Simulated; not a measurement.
All-electron atom: Og in [Rn] 5f14 6d10 7s2 7p6 (a chosen configuration; the ground configuration is not known). All-electron calculation, scalar-relativistic Kohn-Sham, AM05, spin-unpolarised, spherical densities, point nucleus. Program: a radial shooting solver on a logarithmic mesh with Libxc functionals. Some entries of the table are withheld. Estimate them.

orbital  occ.  eigenvalue (hartree)  <r> (bohr)  <r^2> (bohr^2)
1s          2             -8301.677    0.008647       0.0001119
2s          2             -1741.403     0.03657        0.001621
2p          6             -1231.540     0.03878        0.001860
3s          2             -472.6051     0.09663         0.01076
3p          6             -338.0919      0.1093         0.01391
3d         10             -269.5812      0.1015         0.01203
4s          2             -139.1892      0.2064         0.04816
4p          6                   (1)      0.2387         0.06474
4d         10                   (2)      0.2471         0.07008
4f         14             -46.97438      0.2331         0.06246
5s          2             -38.60482      0.4034          0.1820
5p          6             -24.03700         (3)          0.2566
5d         10             -14.36210         (4)          0.3243
6s          2              -8.33072      0.7952          0.7031
5f         14              -5.67431      0.6115             (5)
6p          6              -4.10833         (6)           1.116
6d         10              -1.32109       1.300           1.914
7s          2              -1.05333       1.770           3.500
7p          6              -0.26006       2.692           8.261

Answer. 
(1) 4p eigenvalue (hartree): -95.97266
(2) 4d eigenvalue (hartree): -69.99537
(3) 5p <r> (bohr): 0.4782
(4) 5d <r> (bohr): 0.5355
(5) 5f <r^2> (bohr^2): 0.4309
(6) 6p <r> (bohr): 1.000

The run behind this took 0.31 s on one thread (processor not recorded).
